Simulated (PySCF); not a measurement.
[AlBr4]-: 4 charge schemes on one density

Compound: [AlBr4]- (charge -1).
Z-matrix (Å and degrees, PBE0-D3(BJ)/def2-SVP geometry), rows numbered from 1:
```
Al
Br  1  2.3253
Br  1  2.3232  2  109.69
Br  1  2.3241  2  110.34  3  -120.18
Br  1  2.3218  2  109.86  3   119.75
```

Density: PBE0/pcSseg-1 (pcSseg-2 on Al) (PySCF); schemes: Mulliken, IAO, Hirshfeld and ESP-fitted. Geometry: PBE0-D3(BJ)/def2-SVP; no solvent, vibrations or thermal averaging. The calculation is non-relativistic, for bromine too. The pcSseg-1 basis has no diffuse functions, a weakness for an anion.

Which atoms carry the lowest charge in the Mulliken, IAO, Hirshfeld and ESP-fitted schemes?

All schemes pick atoms of one kind: Mulliken Br3, Br4 and Br5 (-0.454); IAO Br3, Br4 and Br5 (-0.406); Hirshfeld Br3 (-0.306); ESP-fitted Br3 (-0.317).

Do the Mulliken, IAO, Hirshfeld and ESP-fitted schemes agree on where the charge is highest?

All schemes agree: Mulliken Al1 (+0.815); IAO Al1 (+0.621); Hirshfeld Al1 (+0.220); ESP-fitted Al1 (+0.261).

Give the atomic charges in each scheme.

In e:

```json
{"atom": "Al1", "environment": "aluminium bonded to 4 Br", "Mulliken": "+0.815", "IAO": "+0.621", "Hirshfeld": "+0.220", "ESP-fitted": "+0.261"}
{"atom": "Br2", "environment": "bromine bonded to Al", "Mulliken": "-0.453", "IAO": "-0.404", "Hirshfeld": "-0.304", "ESP-fitted": "-0.312"}
{"atom": "Br3", "environment": "bromine bonded to Al", "Mulliken": "-0.454", "IAO": "-0.406", "Hirshfeld": "-0.306", "ESP-fitted": "-0.317"}
{"atom": "Br4", "environment": "bromine bonded to Al", "Mulliken": "-0.454", "IAO": "-0.406", "Hirshfeld": "-0.305", "ESP-fitted": "-0.316"}
{"atom": "Br5", "environment": "bromine bonded to Al", "Mulliken": "-0.454", "IAO": "-0.406", "Hirshfeld": "-0.305", "ESP-fitted": "-0.316"}
```

Mean size of the charges over all atoms: Mulliken 0.526 e, IAO 0.448 e, ESP-fitted 0.304 e, Hirshfeld 0.288 e. Each set sums to the total charge, -1, to within 0.001 e. The IAO scheme projects the occupied orbitals on a minimal set of polarised atomic orbitals and counts the electrons in each atom's part of it. The Hirshfeld scheme weights the molecular density at each point by an atom's share of the summed free-atom densities.

How many electrons does the IAO scheme count on Br4?

Z − q = 35 − (-0.406) = 35.406.

Sum the charges by element, for elements with more than one atom.

```
element  atoms  Mulliken     IAO  Hirshfeld  ESP-fitted
     Br      4    -1.815  -1.621     -1.220      -1.261
```

Timing: the PBE0/pcSseg-1 Al:pcSseg-2 NMR shielding run behind this (5 atoms in its input) needed 46 s of wall time on one thread of Arm Neoverse V1, with a peak memory of 1.3 GiB. The host was shared, so the time is rough.
